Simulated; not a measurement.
Program: an electronic-structure code.

Input file:

```yaml
crystal:
  periodic: [false, false, false]
  atoms:
    - { symbol: Al, position_ang: [-0.3136, 0.3484, -0.0318] }
    - { symbol: "N", position_ang: [1.0044, -1.4589, 0.0506] }
    - { symbol: C, position_ang: [-1.5694, -1.0435, -0.449] }
    - { symbol: H, position_ang: [-0.3056, -1.6091, -0.2602] }
    - { symbol: C, position_ang: [0.4967, 2.1425, 0.33] }
    - { symbol: H, position_ang: [1.2789, -1.8458, 0.9445] }
    - { symbol: H, position_ang: [1.7444, -1.6757, -0.6052] }
    - { symbol: H, position_ang: [-2.3482, -1.2889, 0.2736] }
    - { symbol: H, position_ang: [-1.9957, -1.1001, -1.4501] }
    - { symbol: H, position_ang: [1.3053, 2.0842, 1.0703] }
    - { symbol: H, position_ang: [0.9386, 2.5788, -0.5763] }
    - { symbol: H, position_ang: [-0.2358, 2.8682, 0.7036] }
magnetization:
  spin_polarized: true
basis:
  gaussian: { orbitals: "6-31G" }
hamiltonian:
  xc: pbe
md:
  timestep: -0.5
  n_steps: 25
  ensemble: nve
  temperature: 300.0
  initial_velocities: maxwell_boltzmann
  seed: 146693
```

Run as:

```bash
$ dft run input.yaml --threads 1 --pin off --max-ram 2048MiB --backend cpu --events-out ev --progress --plain --runs-dir out
```

Task: What does the program answer?

Result: The input was rejected before any iteration.

```
Error: invalid value for `md.timestep`: must be finite and > 0; got -0.5 fs
```

Time and hardware: the PBE/6-31G dynamics run behind this (12 atoms in its input) lasted 0.02 s of wall time on one thread of Arm Neoverse V2. The host was shared, so the time is rough. The program was a development build.
